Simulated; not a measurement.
Trial structure: Ge2H8Si (intended: SMILES [GeH3][SiH2][GeH3]), flat 2D drawing taken as the geometry.

```xyz
11

Ge     2.3125     0.0000     0.0000
Si     0.0000     0.0000     0.0000
Ge    -2.3125     0.0000     0.0000
H      2.3125     1.5500     0.0000
H      2.3125    -1.5500     0.0000
H      3.8624     0.0000     0.0000
H      0.0000    -1.4703     0.0000
H      0.0000     1.4703     0.0000
H     -2.3125     1.5500     0.0000
H     -2.3125    -1.5500     0.0000
H     -3.8624     0.0000     0.0000
```
Charge 0, spin multiplicity 1.

Q: Does this structure survive relaxation with PBE-D3(BJ)/def2-TZVP, restricted, and what comes out?

A: After 24 energy evaluations the energy has fallen by 876.0 kJ/mol and the intended bonds are there. The end point (C2v): saddle of order 2, 86i, 84i cm⁻¹. The lowest imaginary mode moves mainly H4, H5, H10, H9, H6.
Displaced along the imaginary mode, the structure relaxes by a further 6.31 kJ/mol and now the bonds are those of the previous point (now against before: another conformation, Ge–Si–Ge–H torsions 60/180° against 0/120°). The end point (C2v): minimum.

Final geometry:
```xyz
11

Ge     1.9638     0.1332    -0.3289
Si     0.0000    -0.3937     0.9238
Ge    -1.9638     0.1332    -0.3289
H      1.9860     1.6406    -0.6796
H      3.2502    -0.2021     0.4643
H      1.9839    -0.6696    -1.6524
H      0.0000    -1.8526     1.2645
H      0.0000     0.3830     2.2049
H     -1.9860     1.6406    -0.6796
H     -3.2502    -0.2021     0.4643
H     -1.9839    -0.6696    -1.6524
```

At the first point: The run left the plane of its flat start without a push: numerical noise or an electronic solution of lower symmetry broke it. Bonds are judged by distance (1.2 times the sum of covalent radii, 1.32 for bridging hydrogen, 1.5 where pieces are held stiffly; atoms across a flat four-ring of two O, N, S or halogen bridges, and doubly bridged s-block atoms, are not joined).

The first relaxation and Hessian took very roughly 5 core-minutes.
